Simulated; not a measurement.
Program: an electronic-structure code. Geometries: PBE0-D4/def2-TZVP. ΔE: electronic, gas phase. CBS: MP2 limit from def2 TZ/QZ plus the TZ coupled-cluster correction, frozen cores. This one scheme is used for every species. Functionals use def2-TZVPP. Each species was taken in one conformer, which may not be the lowest.

`BO[SiH3]` + `N=C(N)O` → `N/C(O)=N\[SiH3]` + `BO`  (ligand exchange at the Si–O bond)

`BO[SiH3]`:

Cartesian coordinates in Å:
```
B -0.143 0.678 1.401
O -0.540 -0.203 0.464
Si 0.042 -0.564 -1.047
H 0.808 1.387 1.197
H -0.763 0.728 2.426
H 1.220 0.286 -1.357
H -1.044 -0.317 -2.024
H 0.421 -1.996 -1.060
```

`N=C(N)O`:

Z-matrix (Å, degrees):
```
C
N 1 1.363
O 1 1.359 2 109.6
N 1 1.268 2 122.3 3 178.4
H 2 1.004 1 117.1 3 24.2
H 2 1.004 1 114.8 3 167.0
H 3 0.961 1 108.5 2 -180.0
H 4 1.014 1 112.8 2 -175.5
```

`N/C(O)=N\[SiH3]`:

```xyz
11

N     0.648    0.415   -1.420
C     0.555    0.802   -0.124
O     1.266    1.928    0.079
N    -0.099    0.267    0.821
Si   -1.061   -1.141    0.821
H     0.308   -0.496   -1.668
H     1.348    0.839   -2.002
H     1.129    2.149    1.009
H    -0.927   -1.949   -0.438
H    -0.668   -2.020    1.953
H    -2.499   -0.794    0.968
```

`BO`:

```xyz
5

B    -0.099   -0.404    0.064
O     0.407    0.806    0.373
H    -0.011   -1.255    0.900
H    -0.608   -0.600   -1.006
H     0.311    1.453   -0.331
```

| level | ΔE (kcal/mol) | difference from CCSD(T)/CBS |
| --- | --- | --- |
| r2SCAN-D4 | 2.2 | -1.5 |
| PBE0-D4 | 1.4 | -2.3 |
| ωB97X-V | 3.1 | -0.6 |
| B2PLYP | 3.7 | 0.0 |
| MP2/def2-TZVPP | 3.0 | -0.7 |
| CCSD/def2-TZVPP | 4.2 | 0.5 |
| CCSD(T)/def2-TZVPP | 3.6 | -0.1 |
| MP2/def2-QZVPP | 3.1 | -0.6 |
| MP2/CBS(def2) | 3.0 | -0.7 |
| CCSD/CBS(def2) | 4.3 | 0.6 |
| CCSD(T)/CBS | 3.7 | 0 |

Largest T1 diagnostic among the species: 0.014.

In def2-TZVPP, CCSD(T) changes the Hartree–Fock value by −2.7 kcal/mol (the triples alone add −0.6 kcal/mol) and MP2 changes it by −3.3 kcal/mol. The D4 term adds −1.0 kcal/mol with B3LYP and −0.6 kcal/mol with PBE0; it sums over pairs of atoms, weighted by their polarisabilities, and B3LYP, whose exchange is more repulsive, gets the larger term.

B3LYP here is the variant with VWN-RPA as its local correlation; programs differ in this.

CCSD(T)/CBS has its own doubt, a few kJ/mol and more with outer-core shells, so smaller differences from it don't rank the levels.

Wall times of runs on species here (5 to 11 atoms): PBE0-D4/def2-TZVPP single point (4 runs), 0.65 to 2.6 s each on 2 to 4 threads; r2SCAN-D4/def2-TZVPP single point (4 runs), 1.5 to 4.7 s each on 2 to 4 threads; PBE0-D4/def2-TZVP relaxation (4 runs), 3.9 to 36 s each on 2 to 4 threads; MP2/def2-QZVPP single point (3 runs), 4.2 to 22 s each on 2 to 4 threads; CCSD(T)/def2-TZVPP single point (4 runs), 2.5 s to 2.6 min each on 2 to 4 threads; CCSD(T)/def2-QZVPP single point, 37 s on 2 threads. They ran on Arm Neoverse V1 or Arm Neoverse V2 (where recorded). Some hosts were shared, and the program was a development build.
